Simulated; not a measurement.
A set of 12 reactions (ligand exchange), with CCSD(T)/CBS values in kJ/mol:

```json
{"reaction": "`CO[SiH2][GeH3]` + `CCO` → `CC[O][GeH3]` + `CO[SiH3]`", "ΔE": "-10.5"}
{"reaction": "`CC(C)[NH][In]([Cl])[Cl]` + H₂Se → `[Cl][In]([Cl])[SeH]` + `CC(C)N`", "ΔE": "-93.7"}
{"reaction": "`O[SiH2][Si](F)(Cl)Cl` + CH₃SH → `CS[SiH2]O` + `F[SiH](Cl)Cl`", "ΔE": "-82.2"}
{"reaction": "`O[SiH2]C(F)F` + `SS` → `O[SiH2]SS` + `FCF`", "ΔE": "-98.6"}
{"reaction": "`O=[CH][Ga]([OH])[OH]` + H₂Se → `[OH][Ga]([OH])[SeH]` + `C=O`", "ΔE": "-122.2"}
{"reaction": "`[SiH3][O][GeH3]` + `[OH][SnH]([F])[F]` → `[F][SnH]([F])[O][SiH3]` + `[OH][GeH3]`", "ΔE": "1.5"}
{"reaction": "`BB1CN1` + `CC(=O)O` → `BOC(C)=O` + `B1CN1`", "ΔE": "-109.4"}
{"reaction": "`C/N=C\\[Se][AlH2]` + `NCF` → `FC[NH][AlH2]` + `C/N=C/[SeH]`", "ΔE": "31.7"}
{"reaction": "`[NH2][ZnH]` + `O[SiH2]F` → `F[SiH2][O][ZnH]` + NH₃", "ΔE": "-65.9"}
{"reaction": "`BS[SiH2]C` + HCl → `C[SiH2]Cl` + `BS`", "ΔE": "-46.5"}
{"reaction": "`B[S][GaH][Cl]` + `[SiH3][SiH2][SeH]` → `B[Se][SiH2][SiH3]` + `[SH][GaH][Cl]`", "ΔE": "-4.4"}
{"reaction": "`[SiH3][Se][GeH3]` + `BN` → `B[NH][GeH3]` + `[SiH3][SeH]`", "ΔE": "64.2"}
```

Isolated molecules relaxed with PBE0-D4/def2-TZVP; ΔE leaves out vibrations. CBS: MP2 limit from def2 TZ/QZ plus the TZ coupled-cluster correction, frozen cores. This one scheme is used for every species. Double bonds are as drawn, so ΔE can hold a change between cis and trans. Functionals use def2-TZVPP. B3LYP here is the variant with VWN-RPA as its local correlation; programs differ in this. def2 core potentials past Kr. For Ga, Ge, In, Se, Sn outer-core shells are correlated without core-valence functions, which leaves a few kJ/mol of doubt a bond. Scalar relativity is left out up to krypton. One conformer a species, not always the lowest.

**Question.** Give the mean, mean absolute and largest difference (level minus CCSD(T)/CBS, kJ/mol) for: r2SCAN-D4, PBE0-D4, B3LYP-D4, ωB97M-V, B2PLYP, PBE, r2SCAN, PBE0, HF/def2-TZVPP, SCS-MP2/def2-TZVPP, CCSD(T)/def2-TZVPP, SCS-MP2/def2-QZVPP, HF/CBS(def2), CCSD/CBS(def2). (An estimate is asked.)

**Answer.** Computed: 
```tsv
level	mean	mean absolute	largest
r2SCAN-D4	2.3	3.8	12.3
PBE0-D4	4.1	6.2	14.0
B3LYP-D4	1.6	3.8	8.1
ωB97M-V	0.3	3.2	-6.0
B2PLYP	-1.3	3.7	-8.2
PBE	6.5	8.4	19.9
r2SCAN	2.0	4.1	12.5
PBE0	3.3	6.4	-16.3
HF/def2-TZVPP	-8.9	10.6	-27.9
SCS-MP2/def2-TZVPP	-3.7	4.3	-15.8
CCSD(T)/def2-TZVPP	-0.6	2.1	-5.5
SCS-MP2/def2-QZVPP	-3.5	3.9	-14.0
HF/CBS(def2)	-9.5	11.3	-27.0
CCSD/CBS(def2)	-1.0	1.6	-4.5
```

The largest T1 diagnostic in the set is 0.016, for `O=[CH][Ga]([OH])[OH]` (customary mark 0.02).

CCSD(T)/CBS is a level of theory with its own doubt, and the functionals carry their triple-zeta basis error, so these figures describe this set and don't rank the functionals.

Wall times of runs on species here (2 to 15 atoms): PBE0-D4/def2-TZVPP single point (47 runs), 0.2 to 11 s each on 2 to 4 threads, plus one NVIDIA H100 GPU for one of the runs; B97M-V/def2-TZVPP single point (44 runs), 0.7 to 16 s each on 2 to 4 threads, plus one NVIDIA H100 GPU for one of the runs; MP2/def2-QZVPP single point (32 runs), 4.6 to 29 s each on 2 to 4 threads, plus one NVIDIA H100 GPU for 2 of the runs; PBE0-D4/def2-TZVP vibrational analysis (44 runs), 1.5 s to 3.4 min each on 2 to 4 threads, plus one NVIDIA H100 GPU for 3 of the runs. They ran on various AMD EPYC, Arm Neoverse and Intel Xeon processors (where recorded). Some hosts and some GPUs were shared with other jobs. The program was a development build.
